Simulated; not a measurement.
Question: Name a neutral molecule of C, Ga, N, Si and H with HOMO energy (PBE/def2-TZVPP) between -5.95 and -5.65 eV and size of the dipole moment (B3LYP/def2-TZVPP) between 1.35 and 1.65 D (PBE0-D4/def2-TZVP geometry).

Answer: `C[SiH](N)[GaH2]` (-5.71 eV, 1.42 D). Other molecules can fit too; these were computed, each in one conformer that needn't be the lowest.

B3LYP here is the variant with VWN-RPA as its local correlation; programs differ in this.

Wall-clock time of a run on this molecule: PBE0-D4/def2-TZVP vibrational analysis, 2.8 min. It ran on 4 threads of Arm Neoverse V1. Shared host; development build.
